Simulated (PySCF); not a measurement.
## How the electrostatic solvation energy scales with the dielectric constant

System: CH$_{3}$Cl$_{2}$FSSi (SMILES CS[Si](F)(Cl)Cl), singlet, geometry from GFN2-xTB. Level: M062X/6-31G run with PySCF. Sums are taken with unrounded values, so a last digit can differ.

IEF-PCM at a fixed geometry gives E(solvent) - E(gas) = -3.46 kcal/mol in chloroform (ε = 4.7113). Other solvents: toluene (ε = 2.3741), n-hexane (ε = 1.8819).

### Question
Estimate the other solvents by scaling with f(ε) = (ε - 1)/(2ε + 1) (Onsager, for a dipole).

### Answer
f = 0.3561 for chloroform; each estimate is -3.46 × f(ε)/0.3561.
| solvent | f(ε) | estimate (kcal/mol) | IEF-PCM run (kcal/mol) |
|---|---|---|---|
| toluene | 0.2390 | -2.32 | -2.30 |
| n-hexane | 0.1851 | -1.80 | -1.77 |
The scaling leaves out higher multipoles, the cavity's shape and the solute's polarisation. Cavity and dispersion terms are in neither column.
